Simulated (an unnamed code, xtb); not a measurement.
Stretching the Se1–Se2 bond in Se2 (multiplicity 3 held). Energies count from the point at 2.188 Å.


Restricted levels (R-, RO-) in cc, def2 and unpolarised 6-31G sets keep to the state of the molecule at rest. U- levels take the lowest unrestricted solution at each point, which mixes spins at long bonds. Curves can end on different states.

Cores are frozen in the correlated methods. Filled d and f shells under p-block atoms count as core.

Programs: unnamed code (Gaussian orbitals); xtb for the GFN methods. Values without a source in brackets are computed. The GFN methods have no spin term and hold the electronic entropy of 300 K.

Problem. One of these levels gives 75.56 kcal/mol for the energy at R = 8.753 Å. Which one is it?
(A) GFN2-xTB
(B) RO-HF/cc-pVDZ
(C) U-SCS-MP2/cc-pVDZ
(D) RO-CCSD(T)/cc-pVDZ

Solution. C, U-SCS-MP2/cc-pVDZ. The others give 81.87 (GFN2-xTB), 156.42 (RO-HF/cc-pVDZ), 49.24 (RO-CCSD(T)/cc-pVDZ). The two RO- values are failures of a single restricted determinant at this distance, not the bond's true energy: RO-HF ends far too high, and RO-CCSD(T), whose largest doubles amplitude reaches 0.84, ends too low as its perturbative triples overshoot.

Doubts at one or more of the structures used: a restricted determinant that unrestricted orbitals would lower (RO-HF/cc-pVDZ, RO-CCSD(T)/cc-pVDZ); a spin-contaminated determinant (U-SCS-MP2/cc-pVDZ); T1 above 0.05 (RO-CCSD(T)/cc-pVDZ); other coupled-cluster roots lie near (RO-CCSD(T)/cc-pVDZ).

The unnamed code is a program for electronic structure.
